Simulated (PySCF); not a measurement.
Species: C4H9Si2 (doublet state).
SMILES with atom numbers: `[CH:1]#[C:2][SiH2:3][CH:4][CH2:5][SiH3:6]` (hydrogens: H7 on C1; H8, H9 on Si3; H10 on C4; H11, H12 on C5; H13, H14, H15 on Si6)

Cartesian coordinates in Å at the GFN2-xTB level; atoms count from 1:
```xyz
15
C4H9Si2 angstrom
C      2.6391    1.9359   -0.6593
C      2.2263    0.8074   -0.6322
Si     1.5501   -0.9190   -0.5549
C      0.0746   -0.8550    0.5557
C     -0.8737    0.2548    0.5729
Si    -2.3692   -0.1544   -0.5806
H      3.0071    2.9221   -0.6856
H      2.5678   -1.8200    0.0006
H      1.2497   -1.3031   -1.9505
H     -0.1826   -1.7066    1.1701
H     -0.4117    1.1759    0.2165
H     -1.2837    0.4285    1.5705
H     -3.2750    0.9962   -0.5894
H     -1.8668   -0.4275   -1.9247
H     -3.0563   -1.3272   -0.0367
```

The hyperfine couplings belong to this conformer and change with its torsions.

Level of theory: PySCF, UKS B3LYP, pcH-1 on C H Si, non-relativistic, mean-field spin-orbit, GIAO. The structure is a single GFN2-xTB conformer in the gas phase; no vibrational or solvent corrections. A GFN2-xTB geometry isn't a minimum of the functional, and hyperfine couplings can be far from their values at a DFT geometry. No stability test was run, so a lower SCF solution isn't excluded.

Question: Match the computed a_iso(13C) values +76.7, -25.4, +15.3, +1.7 MHz with the sites C1; C2; C4; C5.

Answer: 
| site | a_iso (MHz) | ρ(0) (bohr⁻³) | position | distance from C4 (Å) | spin population | largest \|T\| (MHz) |
| --- | --- | --- | --- | --- | --- | --- |
| C1 | +1.7 | +0.0015 | 3 bonds from C4 | 3.98 | 0.00 | 0.9 |
| C2 | +15.3 | +0.0136 | 2 bonds from C4 | 2.97 | 0.00 | 1.8 |
| C4 | +76.7 | +0.0684 | largest spin population | 0.00 | +0.93 | 139.5 |
| C5 | -25.4 | -0.0226 | 1 bond from C4 | 1.46 | -0.06 | 6.2 |

Question: The isotropic 29Si couplings are -136.9, +46.8 MHz. Assign them to Si3; Si6.

Answer: 
```
site  a_iso (MHz)  ρ(0) (bohr⁻³)         position  distance from C4 (Å)  spin population  largest |T| (MHz)
 Si3        +46.8        -0.0527   1 bond from C4                  1.85            -0.01                3.0
 Si6       -136.9        +0.1542  2 bonds from C4                  2.78            +0.07               21.9
```

Question: The isotropic 1H couplings, averaged over equivalent nuclei, are -53.1, +47.0, +45.0, +8.6, +0.3 MHz. Assign them to H7; H8/H9; H10; H11/H12; H13/H14/H15.

Answer: 
| site | a_iso (MHz) | ρ(0) (bohr⁻³) | position | distance from C4 (Å) | bound to | spin population there | largest \|T\| (MHz) |
| --- | --- | --- | --- | --- | --- | --- | --- |
| H7 | +0.3 | +0.0001 | 4 bonds from C4 | 4.94 | C1 | 0.00 | 1.2 |
| H8/H9 | +45.0 | +0.0101 | β, 2 bonds from C4 | 2.77 | Si3 | -0.01 | 5.2 |
| H10 | -53.1 | -0.0119 | α, 1 bond from C4 | 1.08 | C4 | +0.93 | 33.8 |
| H11/H12 | +47.0 | +0.0105 | β, 2 bonds from C4 | 2.12 | C5 | -0.06 | 7.9 |
| H13/H14/H15 | +8.6 | +0.0019 | γ, 3 bonds from C4 | 3.46 | Si6 | +0.07 | 4.1 |

ρ(0) is the spin density at the nucleus and T the dipolar tensor; a_iso includes a spin–orbit part; entries for several nuclei are means. The Mulliken spin populations are largest on C4 (+0.93) and Si6 (+0.07). No atom but C4 exceeds +0.15. The angles at C4 add up to 359.7°, so it is planar; its axial dipolar tensor and the negative coupling of its proton fit spin in a p orbital normal to that plane.

The spin density at the nucleus, in bohr⁻³, is negative for Si3 (-0.0527), C5 (-0.0226) and H10 (-0.0119), for instance. A restricted open-shell determinant has no negative spin density anywhere; here it arises because α and β orbitals differ (spin polarisation).

Class means assume fast exchange of nuclei equivalent by connectivity; if that motion is slow, each nucleus keeps its own coupling. The three 1H nuclei of mean +8.6 MHz run from -3.8 to 33.3 MHz in the frozen geometry. The 1H value of +45.0 MHz is a mean of couplings from 13.5 to 76.5 MHz in this one geometry, not an average over conformers. The 1H value of +47.0 MHz is a mean of couplings from 27.8 to 66.3 MHz in this one geometry, not an average over conformers.

Timing: the PySCF run behind this (15 atoms in its input) needed 68 s (wall time) on one thread of Arm Neoverse V1, with a peak memory of 0.92 GiB. The host was shared with other jobs, which can slow a run.
